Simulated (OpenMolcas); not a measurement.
# Run times for CH2BCl2F (SMILES FB(Cl)CCl)

CH2BCl2F has 7 atoms, charge 0, and is taken as a singlet. As SMILES, `FB(Cl)CCl`. Geometry: relaxed at PBE0-D4/def2-TZVP. This is one conformer, not always the lowest.

```xyz
7

F     1.4494   -0.7682    1.0187
B     0.3549   -0.7469    0.2901
Cl   -0.2485   -2.2637   -0.3335
C    -0.3567    0.6161   -0.0212
Cl    0.4847    1.2038   -1.4934
H    -0.2096    1.3643    0.7569
H    -1.4130    0.5266   -0.2633
```

Program: OpenMolcas 26.06. Hardware: 1 thread of Arm Neoverse V1, shared host, so times are rough. Two-electron integrals are exact unless an approximation is named.

Estimate their order by wall time, quickest first.
A. gradient at HF/STO-3G
B. energy at B2PLYP/6-31G* (spherical functions), 13 core orbitals frozen, grid UltraFine
C. energy at CCSD(T)/6-31G* (spherical functions), 13 core orbitals frozen

A (2.2 s), B (21 s), C (55 s).
